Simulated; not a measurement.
Reaction (cleavage of the Zn–B bond): `CO[BH][ZnH]` + `OCF` → `FC[O][ZnH]` + `BOC`

Computed with an electronic-structure code on PBE0-D4/def2-TZVP structures; ΔE is electronic, products minus reactants. CBS: MP2 limit from def2 TZ/QZ plus the TZ coupled-cluster correction, frozen cores. Scalar relativity is left out up to krypton. Each species was taken in one conformer, which may not be the lowest.

`CO[BH][ZnH]`:

Cartesian coordinates in Å:
```
C -1.192 -1.017 -0.534
O -0.313 -0.346 0.352
B 0.591 0.558 -0.070
Zn 1.819 1.465 1.358
H -1.020 -2.092 -0.455
H -2.221 -0.804 -0.239
H -1.028 -0.692 -1.566
H 0.622 0.779 -1.264
H 2.742 2.148 2.417
```

`OCF`:

Cartesian coordinates in Å:
```
O 0.646 0.725 -0.477
C -0.024 -0.196 0.284
F -0.331 -1.322 -0.454
H 0.041 1.107 -1.120
H -0.975 0.184 0.675
H 0.644 -0.498 1.092
```

`FC[O][ZnH]`:

```xyz
7

F    -0.994   -0.310    0.809
C    -0.676   -0.485   -0.571
O     0.522    0.067   -0.815
Zn    1.277    0.813    0.654
H    -0.690   -1.571   -0.729
H    -1.494    0.003   -1.115
H     2.054    1.483    1.768
```

`BOC`:

Cartesian coordinates in Å:
```
B -0.194 -0.071 1.333
O -0.101 0.687 0.234
C 0.144 0.136 -1.045
H -0.069 -1.266 1.258
H -0.403 0.497 2.366
H 0.237 -0.952 -0.996
H -0.681 0.403 -1.707
H 1.066 0.565 -1.443
```

```tsv
species	SCS-MP2/def2-TZVPP energy (Eh)
`CO[BH][ZnH]`	-1919.14627
`OCF`	-214.65815
`FC[O][ZnH]`	-1992.91362
`BOC`	-140.92995
```

**Question.** Work out ΔE.

**Answer.** ΔE = (-1992.91362) + (-140.92995) − (-1919.14627) − (-214.65815) = -0.03915 Eh = -1.07 eV. CCSD(T)/CBS gives -1.01 eV.

Largest T1 diagnostic among the species: 0.016.

In def2-TZVPP, CCSD(T) changes the Hartree–Fock value by +0.15 eV (the triples alone add +0.01 eV) and MP2 by +0.11 eV. From PBE to PBE0 (25 % exact exchange), in def2-TZVPP and without D4, ΔE moves by −0.04 eV.

Wall times of runs on species here (6 to 9 atoms): PBE0-D4/def2-TZVPP single point (4 runs), 0.9 to 2.3 s each; CCSD(T)/def2-TZVPP single point (2 runs), 7.5 to 11 s each; PBE0-D4/def2-TZVP relaxation (4 runs), 6 to 32 s each; PBE0-D4/def2-TZVP vibrational analysis (3 runs), 24 to 85 s each. They ran on 2 to 4 threads of Arm Neoverse V1 or Arm Neoverse V2 (where recorded). Some hosts were shared with other jobs. The program was a development build.
